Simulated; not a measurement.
`[OH][InH][ZnH]` + `N[SiH3]` → `[OH][InH][NH][SiH3]` + `[ZnH2]` at 298.15 K and 1 bar (cleavage of the In–Zn bond).

Calculated with an electronic-structure code (gas phase, PBE0-D4/def2-TZVP geometries, no zero-point term in ΔE). CCSD(T)/CBS adds triple-zeta CCSD(T) − MP2 to the extrapolated MP2 energy (def2 sets, frozen cores). This one scheme is used for every species. Elements past krypton have def2 core potentials. For In outer-core shells are correlated without core-valence functions, which leaves a few kJ/mol of doubt a bond. Scalar relativity is left out up to krypton. One conformer a species, not always the lowest.

| species | CCSD(T)/CBS energy (Eh) | H − E (kJ/mol) | S (J/(mol·K)) |
| --- | --- | --- | --- |
| `[OH][InH][ZnH]` | -2045.17442 | 84.7 | 338.2 |
| `N[SiH3]` | -346.80422 | 145.7 | 264.3 |
| `[OH][InH][NH][SiH3]` | -612.41722 | 180.1 | 374.7 |
| `[ZnH2]` | -1779.54550 | 39.9 | 200.9 |

H − E and S are ideal-gas, rigid-rotor, harmonic terms from PBE0-D4/def2-TZVP, for one conformer and one mirror image of each species. 1 Eh = 2625.50 kJ/mol, R = 8.31446 J/(mol·K).

Q: By hand: ΔE, ΔH, ΔS and ΔG.

A: ΔE = (-612.41722) + (-1779.54550) − (-2045.17442) − (-346.80422) = 0.01592 Eh = 41.8 kJ/mol. Δ(H − E) = 180.1 + 39.9 − 84.7 − 145.7 = -10.4, so ΔH = 31.4 kJ/mol. ΔS = 374.7 + 200.9 − 338.2 − 264.3 = -26.9 J/(mol·K). ΔG = 31.4 − 298.15 × (-26.9)/1000 = 39.4 kJ/mol.

Q: By hand: the equilibrium constant, and the temperature at which ΔG would vanish if ΔH and ΔS stayed fixed.

A: log₁₀ K = −ΔG/(RT ln 10) = -6.9. ΔH and −TΔS have one sign here, so there is no such temperature.

ΔH outweighs TΔS. A doubt of 5 kJ/mol in ΔE shifts log₁₀ K by 0.9 here. Other conformers and mirror images would add mixing entropy, several J/(mol·K) or more a flexible species. These are equilibria of isolated gas molecules and say nothing of rates. Largest T1 diagnostic: 0.017 (customary marks: 0.02 for closed shells, 0.045 for open ones).

Wall-clock times of runs on species here (3 to 10 atoms): PBE0-D4/def2-TZVP relaxation (4 runs), 3.4 to 26 s each; PBE0-D4/def2-TZVP vibrational analysis (4 runs), 9 s to 2.3 min each. They ran on 2 to 4 threads of various Arm Neoverse and Intel Xeon processors (where recorded). Some hosts were shared, and the program was a development build.
